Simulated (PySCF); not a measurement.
Here is a job for PySCF.
```python
from pyscf import gto, scf, mp

mol = gto.M(
    atom='''
O    -0.552709    1.352788    0.310942
S    -0.080419   -0.125691   -0.010742
O    -0.626769   -0.488526   -1.265587
O    -0.274419   -0.919997    1.145212
O     1.479218    0.095311   -0.187184
H    -0.791150    1.751239   -0.524392
H     1.875282   -0.056781    0.669204
''',
    basis='6-31g*',
    charge=0,
    spin=0,
    verbose=4,
)

mf = scf.RHF(mol)
mf.kernel()

pt = mp.MP2(mf)
pt.kernel()
print('E(MP2) = %.10f' % pt.e_tot)
```

**Question.** What does this run give for the nuclear repulsion energy, SCF-reference HOMO energy, MP2 correlation energy, SCF-reference HOMO-LUMO gap, SCF-reference Mulliken (on the basis functions themselves) charges in atom order?

**Answer.** 
The nuclear repulsion energy is 290.8406 Eh, the SCF-reference HOMO energy is -13.84 eV and the MP2 correlation energy comes out as -0.8624 Eh. The SCF-reference HOMO-LUMO gap comes out as 18.59 eV. The SCF-reference Mulliken (on the basis functions themselves) charges in atom order comes out as O1 -0.78, S2 1.82, O3 -0.65, O4 -0.65, O5 -0.78, H6 0.51, H7 0.51.
